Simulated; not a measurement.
Species: At29+. Configuration: [Kr] 4d10 4f10.

Calculated with a radial shooting solver on a logarithmic mesh with Libxc functionals: non-relativistic Kohn-Sham, TPSS, spin-polarised, spherical densities, point nucleus; open shells are filled with parallel spins first (spin-orbit coupling, left out, can overturn this in heavy ions); meta-GGA in the generalised Kohn-Sham scheme; relativity is left out, which matters for an element this heavy.

Energy parts (eV):
| part | energy |
|---|---|
| total | -568107.20 |
| kinetic | 568014.27 |
| electron-nucleus | -1298707.82 |
| Hartree | 172081.12 |
| exchange-correlation | -9494.77 |

Orbitals (lengths in bohr, moments of r in powers of bohr; <r^-3> diverges for s and p1/2; r(90%) holds 90 % of the orbital's charge):
orbital  occ.  eigenvalue (eV)  r(90%)      <r^2>  <r^-3>
1s down     1        -86111.46  0.0316  0.0004231       -
1s up       1        -86111.44  0.0316  0.0004231       -
2s up       1        -15385.36   0.114   0.006539       -
2s down     1        -15385.20   0.114   0.006539       -
2p up       3        -14867.22   0.102   0.004814   21950
2p down     3        -14867.12   0.102   0.004814   21950
3s up       1        -4403.015   0.272    0.03976       -
3s down     1        -4397.578   0.272    0.03970       -
3p up       3        -4155.605   0.264    0.03644    4893
3p down     3        -4150.668   0.264    0.03638    4904
3d up       5        -3696.023   0.238    0.02781   880.8
3d down     5        -3692.424   0.238    0.02776   882.6
4s up       1        -1646.407   0.560     0.1748       -
4s down     1        -1640.173   0.560     0.1752       -
4p up       3        -1534.858   0.565     0.1755    1298
4p down     3        -1528.516   0.566     0.1759    1292
4d up       5        -1329.818   0.571     0.1736   216.2
4d down     5        -1323.127   0.572     0.1742   214.8
4f up       7        -1054.034   0.566     0.1591   54.95
4f down     3        -1046.301   0.568     0.1603   54.70

The highest occupied level is 4f down at -1046.3 eV. Summed over all electrons, <r^2> = 5.356 bohr^2, which gives a Langevin (diamagnetic) susceptibility term of -4.24 x 10^-6 cm^3/mol.

Run time: the run behind this took 0.19 s on one thread (processor not recorded).
